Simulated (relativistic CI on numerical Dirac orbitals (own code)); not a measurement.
Fm XCIX: sensitivity of the levels to the model

Base calculation: Dirac-Coulomb-Breit CI, KLI orbitals optimised for each configuration, model QED (radiative potential, 1s self-energy scaled to tabulated hydrogen-like ionisation energies), unscaled Slater integrals.

CI space: 1s2, 1s 2s, 1s 2p, 1s 3s, 1s 3p, 1s 3d, 1s 4s, 1s 4p, 1s 4d, 1s 4f, 1s 5s, 1s 5p, 1s 5d, 1s 5f, 1s 5g, 1s 6s, 1s 6p, 1s 6d, 2s2. Levels of other configurations are missing.

The lowest level and the first level of each name with at least 55 % of one term (blank where a level has no safe partner in the second run):

```csv
Level,Base (eV),Shift (eV)
1s2 1S_0,0,0
1s 2s 3S_1,116856,+6
1s 2p 3P°_1,116997,0
1s 2p 3P°_0,117160,+3
1s 2s 1S_0,117183,-17
1s 2p 3P°_2,123631,+2
1s 2p 1P°_1,123701,-3
1s 3s 3S_1,140629,+1
1s 3p 3P°_1,140662,0
1s 3p 3P°_0,140703,+1
1s 3s 1S_0,140714,-4
1s 3p 3P°_2,142642,+1
1s 3d 3D_2,142648,0
1s 3d 3D_1,142659,0
```

At this charge energies of transitions that change n are usually good to better than 1 %, and those within a shell (Δn = 0) to a few per cent.

Q: One thing was changed in a second run, which moved the levels as shown. Which?
A. Breit term removed
B. valence Slater integrals scaled by 0.9
C. QED terms removed
D. configuration mixing switched off

A: B. Valence Slater integrals scaled by 0.9. Scaling acts on the splittings between terms and on the mixing, and leaves the fine structure of pure LS terms nearly alone; in jj coupling it moves the levels of one term differently.

LS names give the leading component of a level, which can be under half, so a name can repeat, a term be missing and a line seem to break the LS rules.

Of two timed runs behind this, the shorter took 1.9 s of wall time and the longer 2.1 s, on one thread (processor not recorded).
